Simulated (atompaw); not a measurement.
**Building the PAW (atompaw) potential for Ca (Z = 20) (PBE, scalar-relativistic).**

atompaw 4.2.0.5 was run on this input:

```
Ca 20
GGA-PBE scalarrelativistic loggrid 1500 logderivrange -5 5 251
4 4 3 0 0 0
4 1 0
3 2 0
0 0 0
c
c
v
v
c
v
v
v
2
1.95 1.95 1.80 1.45
n
n
y
1.8
n
bloechl gaussian
bessel
PWSCFOUT
UPFDX 0.0125d0 UPFXMIN -7.d0 UPFZMESH 20.d0
END
```

Command:

```bash
atompaw < Ca.input > Ca.log
```

Resulting log (summary file):

```
Completed calculations for Ca (AE)

 Exchange-correlation type: GGA, Perdew-Burke-Ernzerhof

 Radial integration grid is logarithmic
 r0 =   4.0659520E-04 h =   8.1319041E-03   n =      1500 rmax =   8.0000000E+01

 Scalar relativistic calculation

 AEatom converged in  37 iterations
   nz     =  20.00
   delta  =       6.539274390613E-17

 All Electron Orbital energies:
  n  l      occupancy      energy
  1  0      2.0000000E+00 -2.9027626E+02
  2  0      2.0000000E+00 -3.0455690E+01
  3  0      2.0000000E+00 -3.4611813E+00
  4  0      2.0000000E+00 -2.7682465E-01
  2  1      6.0000000E+00 -2.4602824E+01
  3  1      6.0000000E+00 -2.0585563E+00
  4  1      0.0000000E+00 -1.0308635E-01
  3  2      0.0000000E+00 -1.4307243E-01

 Total energy
   Total                    :    -1360.65033886608398

 ---
 Completed calculations for Ca (SC)

 Exchange-correlation type: GGA, Perdew-Burke-Ernzerhof

 Radial integration grid is logarithmic
 r0 =   4.0659520E-04 h =   8.1319041E-03   n =      1500 rmax =   8.0000000E+01

 Scalar relativistic calculation

 SCatom converged in   1 iterations
   nz     =  20.00
   delta  =       1.811490686167E-17

 Valence Electron Orbital energies:
  n  l      occupancy      energy
   3  0      2.0000000E+00 -3.4611813E+00
   4  0      2.0000000E+00 -2.7682465E-01
   3  1      6.0000000E+00 -2.0585563E+00
   4  1      0.0000000E+00 -1.0308635E-01
   3  2      0.0000000E+00 -1.4307243E-01

 Total energy
   Total                    :    -1360.65033886278070
   Valence                  :     -133.37902747122934

 PAW parameters:
       lmax =            2
         rc =    1.9614347022499077
        irc =         1044
   rc_shape =    1.9614347022499077
    rc_vloc =    1.8082139576385117
    rc_core =    1.4516821296789630
   Vloc: truncated form - Vps(r)=A.sin(qr)/r for r<rc
   Projector type: Bloechl + Gram-Schmidt ortho.
   Gaussian compensation charge shape with gausstol =   1.0000E-04

 Number of basis functions     6
 No.   n  nodes  l      Energy         Cp coeff         Occ
  1    3    2    0   -0.3461181E+01  0.3029243E+01  0.2000000E+01
  2    4    3    0   -0.2768247E+00  0.7625226E+00  0.2000000E+01
  3    3    1    1   -0.2058556E+01  0.7533267E+01  0.6000000E+01
  4    4    2    1   -0.1030864E+00  0.7599369E+01  0.0000000E+00
  5    3    0    2   -0.1430724E+00  0.1199422E+02  0.0000000E+00
  6  999    1    2    0.1800000E+01  0.1533256E+02  0.0000000E+00

 Eigenvalues of overlap operator (in the basis of projectors):
    1        2.24099081E-01
    2        4.71791636E-01
    3        1.36794203E+00
    4        5.19214511E+00
    5        9.84221006E+00
    6        2.26346375E+01

 Orbital leakage outside PAW augmentation regions
   orb  is_core?  %out_of_sphere
   1 0    T          -0.00
   2 0    T           0.00
   3 0    F           5.01
   4 0    F          95.21
   2 1    T           0.00
   3 1    F          10.06
   4 1    F          97.74
   3 2    F          50.45

 Summary of PAW energies
   Total valence energy     :   -133.37903412719095
   Smooth energy            :     68.87784169746193
   One center               :   -202.25687582465287
   Smooth kinetic           :     26.42767933106473
   Vloc energy              :     26.96632679247270
   Smooth exch-corr         :    -11.11187553151948
   One-center xc            :    -60.84828801299039
```

The run took about 6.4 s on one core of a shared server CPU.
